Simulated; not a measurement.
Reaction (formal exchange of groups at the As–N bond): `N[AsH]N[SiH3]` + CH₄ → `C[AsH]N[SiH3]` + NH₃

Isolated molecules relaxed with PBE0-D4/def2-TZVP; ΔE leaves out vibrations. CBS: MP2 limit from def2 TZ/QZ plus the TZ coupled-cluster correction, frozen cores. This one scheme is used for every species. Functionals use def2-TZVPP. For As outer-core shells are correlated without core-valence functions, which leaves a few kJ/mol of doubt a bond. Scalar relativity is left out up to krypton. Each species was taken in one conformer, which may not be the lowest.

`N[AsH]N[SiH3]`:

Cartesian coordinates in Å:
```
N -1.419 1.221 -1.439
As -0.032 1.476 -0.254
N 0.751 -0.184 0.009
Si 0.565 -1.131 1.434
H -2.269 0.921 -0.982
H -1.230 0.621 -2.231
H 0.939 1.880 -1.360
H 1.186 -0.603 -0.800
H -0.041 -0.239 2.456
H 1.873 -1.647 1.922
H -0.324 -2.314 1.246
```

CH₄:

```xyz
5

C     0.000    0.000    0.000
H     0.179   -0.408    0.995
H    -0.062   -0.815   -0.721
H     0.819    0.665   -0.273
H    -0.936    0.557   -0.001
```

`C[AsH]N[SiH3]`:

```xyz
12

C     1.110    0.959   -1.352
As    1.567    0.043    0.321
N     0.133   -1.131    0.410
Si   -1.468   -0.682    0.858
H     1.718    1.862   -1.436
H     1.347    0.294   -2.183
H     0.054    1.225   -1.387
H     0.973    1.133    1.221
H     0.434   -2.070    0.616
H    -2.369   -1.850    0.664
H    -1.591   -0.227    2.273
H    -1.908    0.445   -0.006
```

NH₃:

```xyz
4

N    -0.180   -0.203   -0.076
H     0.011   -0.223    0.918
H     0.710   -0.292   -0.551
H    -0.541    0.718   -0.291
```

| level | ΔE (kcal/mol) | difference from CCSD(T)/CBS |
| --- | --- | --- |
| PBE0-D4 | 2.9 | 0.6 |
| BHLYP-D4 | 3.8 | 1.5 |
| CAM-B3LYP-D4 | 4.4 | 2.1 |
| BLYP | 5.7 | 3.4 |
| PBE0 | 3.4 | 1.1 |
| CAM-B3LYP | 4.9 | 2.6 |
| CCSD(T)/def2-SVP | 4.4 | 2.1 |
| HF/def2-TZVPP | 4.6 | 2.3 |
| CCSD(T)/def2-TZVPP | 2.8 | 0.5 |
| HF/def2-QZVPP | 4.5 | 2.2 |
| CCSD(T)/CBS | 2.3 | 0 |

Largest T1 diagnostic among the species: 0.011.

In def2-TZVPP, CCSD(T) changes the Hartree–Fock value by −1.9 kcal/mol (the triples alone add +0.0 kcal/mol) and MP2 changes it by −1.8 kcal/mol. At CCSD(T), def2-SVP lies +2.1 kcal/mol from the extrapolated value and def2-TZVPP +0.5 kcal/mol. From BLYP to BHLYP (50 % exact exchange), in def2-TZVPP and without D4, ΔE moves by −1.2 kcal/mol.

CCSD(T)/CBS has its own doubt, a few kJ/mol and more with outer-core shells, so smaller differences from it don't rank the levels.

Wall times of runs on species here (4 to 12 atoms): PBE0-D4/def2-TZVPP single point (4 runs), 0.25 to 6 s each on 2 to 4 threads; CAM-B3LYP-D4/def2-TZVPP single point (4 runs), 0.35 to 7 s each on 2 to 4 threads; CCSD(T)/def2-SVP single point (4 runs), 0.2 to 13 s each on 2 to 4 threads; CCSD(T)/def2-QZVPP single point (2 runs), 4.8 to 10 s each on 2 threads; MP2/def2-QZVPP single point (2 runs), 29 to 40 s each on 4 threads; PBE0-D4/def2-TZVP vibrational analysis (4 runs), 1.7 s to 4.6 min each on 2 to 4 threads. They ran on various AMD EPYC, Arm Neoverse and Intel Xeon processors (where recorded). Some hosts were shared, and the program was a development build.
